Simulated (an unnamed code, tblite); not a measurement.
Removing an electron: B(OEt)3 (C₆H₁₅BO₃). The state is a singlet with charge 0. Geometry: PBE-D4/def2-SVP. The unnamed code, gas phase; energy differences of separate SCF runs; the oxidised species was run as a doublet alone.

```xyz
25

B     0.3118   -0.1145    0.6785
O    -0.2387   -0.5606   -0.5112
C    -1.5066   -0.2174   -1.0480
C    -2.6540   -0.6008   -0.1221
H    -1.5547    0.8669   -1.3023
H    -1.5967   -0.7653   -2.0106
H    -3.6321   -0.3692   -0.5919
H    -2.6268   -1.6860    0.1040
H    -2.5958   -0.0514    0.8401
O    -0.0028    1.0322    1.3732
C    -0.5744    2.2144    0.8406
C     0.2823    2.8395   -0.2543
H    -1.6102    2.0317    0.4682
H    -0.6750    2.9230    1.6906
H    -0.1668    3.7906   -0.6083
H     1.3015    3.0561    0.1249
H     0.3815    2.1613   -1.1270
O     1.2870   -0.8870    1.2599
C     1.6407   -2.1588    0.7257
C     2.6630   -2.0383   -0.3977
H     2.0597   -2.7495    1.5691
H     0.7336   -2.6889    0.3568
H     2.9817   -3.0433   -0.7439
H     2.2293   -1.4962   -1.2620
H     3.5629   -1.4885   -0.0522
```

The xTB rows come from tblite. Correlated methods freeze 10 core orbitals.

```
           level  −HOMO (eV)  vertical IE (eV)  −LUMO (eV)  HOMO–LUMO gap (eV)
        GFN1-xTB       12.21             14.66        3.96                8.26
        GFN2-xTB       11.00             13.41        3.54                7.46
B2PLYP/def2-TZVP           –              9.83           –                   –
```

(1) Estimate the rows for PBE-D4/def2-TZVP, PBE0-D4/def2-TZVP.

Answers

(1) 
| level | −HOMO (eV) | vertical IE (eV) | −LUMO (eV) | HOMO–LUMO gap (eV) |
| --- | --- | --- | --- | --- |
| PBE-D4/def2-TZVP | 6.31 | 9.00 | -0.15 | 6.46 |
| PBE0-D4/def2-TZVP | 7.84 | 9.61 | -0.95 | 8.79 |

Relaxing the oxidised species (PBE-D4/def2-SVP) changes its energy by -0.22 eV at PBE-D4/def2-TZVP, so the adiabatic ionisation energy to this nearest minimum is 8.78 eV. At PBE0-D4/def2-TZVP it is 9.42 eV.    Raw xTB energy differences between charge states are shifted by several eV; the methods need an empirical correction for them.

Time and hardware: timed runs behind this (inputs of 25 atoms), on AMD EPYC 7R13. For example: PBE0-D4/def2-TZVP single point in the unnamed code (2 runs), 9 to 19 s each on one NVIDIA H100 GPU, with 2 threads; PBE-D4/def2-TZVP single point in the unnamed code (3 runs), 8.5 to 23 s each on one NVIDIA H100 GPU, with 2 threads. The times give a sense of scale, and aren't a controlled comparison. The hosts and some GPUs were shared, and the unnamed code was a development build.
